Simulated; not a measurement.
Results of a calculation; reference values are marked as such.
Sn, 50 electrons, occupied as [Kr] 4d10 5s2 5p1 6s1 (not the ground configuration). Code: a radial shooting solver on a logarithmic mesh with Libxc functionals. Model: scalar-relativistic Kohn-Sham, PBE, spin-unpolarised, spherical densities, point nucleus.

Unscreened Slater integrals over Kohn-Sham orbitals (cm^-1). Empty in this configuration: 6p.

\begin{tabular}{lr}
integral & value \\ \hline
F0(6s,6s) & 27767 \\
F0(6s,5p) & 34429 \\
G1(6s,5p) & 3427.5 \\
F0(6s,5s) & 35247 \\
G0(6s,5s) & 1413.1 \\
F0(6s,4d) & 36713 \\
G2(6s,4d) & 961.74 \\
F0(6s,6p) & 23520 \\
G1(6s,6p) & 13507 \\
F0(5p,5p) & 66370 \\
F2(5p,5p) & 34973 \\
F0(5p,5s) & 73940 \\
G1(5p,5s) & 46887 \\
F0(5p,4d) & 84676 \\
F2(5p,4d) & 21300 \\
G1(5p,4d) & 7404.8 \\
G3(5p,4d) & 6385.2 \\
F0(5p,6p) & 26971 \\
F2(5p,6p) & 5634.1 \\
G0(5p,6p) & 1376.3 \\
G2(5p,6p) & 1741.3 \\
F0(5s,5s) & 85381 \\
F0(5s,4d) & 105040 \\
G2(5s,4d) & 14373 \\
F0(5s,6p) & 27542 \\
G1(5s,6p) & 2374.6 \\
F0(4d,4d) & 181430 \\
F2(4d,4d) & 90747 \\
F4(4d,4d) & 59629 \\
F0(4d,6p) & 28484 \\
F2(4d,6p) & 2142.6 \\
G1(4d,6p) & 614.71 \\
G3(4d,6p) & 555.73 \\
F0(6p,6p) & 21027 \\
F2(6p,6p) & 11387 \\
\end{tabular}

Derived for the open shells (J is the average intra-shell exchange parameter used in DFT+U). 5p: J = F2/5 = 6995 cm^-1.

The run behind this needed 0.19 s of wall time on one thread (processor not recorded).
